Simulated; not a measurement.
A set of 12 reactions (bond dissociation), with CCSD(T)/CBS values in kJ/mol:

| reaction | ΔE |
| --- | --- |
| `C[Si](O)(O)Cl` → Cl• + `C[Si](O)O`• | 512.2 |
| `BCCOC` → `[BH2]`• + `[CH2]COC`• | 457.6 |
| `O[SiH2]C[SiH2]Cl` → `[CH2][SiH2]Cl`• + `O[SiH2]`• | 400.6 |
| `F[Si](Cl)(Cl)O[SiH3]` → Cl• + `F[Si](Cl)O[SiH3]`• | 498.2 |
| `C[Si](O)(O)Cl` → `[CH2][Si](O)(O)Cl`• + H• | 461.2 |
| `C[O][Ga]([SH])[Cl]` → `[SH][Ga][Cl]`• + `C[O]`• | 408.6 |
| `CB(C)N=C=O` → `C[B]C`• + `[N]=C=O`• | 590.6 |
| `C#[C][Ge]([CH3])([F])[F]` → `[CH3]`• + `C#[C][Ge]([F])[F]`• | 392.7 |
| `CN(C)BO` → `[BH]O`• + `C[N]C`• | 542.6 |
| `C[O][Ga]([SH])[Cl]` → Cl• + `C[O][Ga][SH]`• | 448.1 |
| `F[SiH](F)O[SiH2]Cl` → Cl• + `F[SiH](F)O[SiH2]`• | 492.5 |
| `CN(C)BO` → `CN(C)[B]O`• + H• | 488.1 |

Calculated with an electronic-structure code (gas phase, PBE0-D4/def2-TZVP geometries, no zero-point term in ΔE). CCSD(T)/CBS adds triple-zeta CCSD(T) − MP2 to the extrapolated MP2 energy (def2 sets, frozen cores). This one scheme is used for every species, atoms too. DFT in def2-TZVPP. B3LYP here is the variant with VWN-RPA as its local correlation; programs differ in this. Open shells (•) are unrestricted, without spin–orbit coupling. Spin–orbit coupling would lower the free atoms: a little for Cl. Bonds to Ga, Ge are less sure, by a few kJ/mol each and by 10 to 20 or more in all where they break to atoms, as the def2 sets lack core-valence functions. Scalar relativity is left out up to krypton. One conformer a species, not always the lowest.

**Question.** Give the mean, mean absolute and largest difference (level minus CCSD(T)/CBS, kJ/mol) for: PBE-D4, r2SCAN-D4, B3LYP-D4, ωB97X-V, B2PLYP, PBE, r2SCAN, PBE0, HF/def2-TZVPP, MP2/def2-TZVPP, CCSD/def2-TZVPP, HF/def2-QZVPP, MP2/def2-QZVPP, CCSD/CBS(def2). (Best estimate.)

**Answer.** Computed: 
```csv
level,mean,mean absolute,largest
PBE-D4,-21.1,21.1,-47.3
r2SCAN-D4,-27.7,27.7,-48.5
B3LYP-D4,-25.2,25.2,-50.5
ωB97X-V,-5.3,5.9,-22.2
B2PLYP,-20.5,20.5,-33.2
PBE,-27.8,27.8,-56.6
r2SCAN,-29.6,29.6,-51.1
PBE0,-24.6,24.6,-52.7
HF/def2-TZVPP,-122.6,122.6,-152.1
MP2/def2-TZVPP,7.6,11.4,42.3
CCSD/def2-TZVPP,-20.6,20.6,-28.3
HF/def2-QZVPP,-123.1,123.1,-151.8
MP2/def2-QZVPP,14.6,17.1,50.3
CCSD/CBS(def2),-8.3,8.3,-11.2
```

The largest T1 diagnostic in the set is 0.026, for `[N]=C=O`• (customary mark 0.045).

CCSD(T)/CBS is a level of theory with its own doubt, and the functionals carry their triple-zeta basis error, so these figures describe this set and don't rank the functionals.

Wall-clock times of runs on species here (3 to 14 atoms): PBE-D4/def2-TZVPP single point (27 runs), 0.45 to 12 s each on 2 to 4 threads; r2SCAN-D4/def2-TZVPP single point (27 runs), 0.9 to 20 s each on 2 to 4 threads; MP2/def2-QZVPP single point (21 runs), 3.1 to 30 s each on 2 to 4 threads, plus one NVIDIA H100 GPU for 3 of the runs; PBE0-D4/def2-TZVP vibrational analysis (25 runs), 1.7 s to 6.3 min each on 2 to 4 threads, plus one NVIDIA H100 GPU for one of the runs. They ran on various AMD EPYC, Arm Neoverse and Intel Xeon processors (where recorded). Some hosts and some GPUs were shared, so the times are rough. The program was a development build.
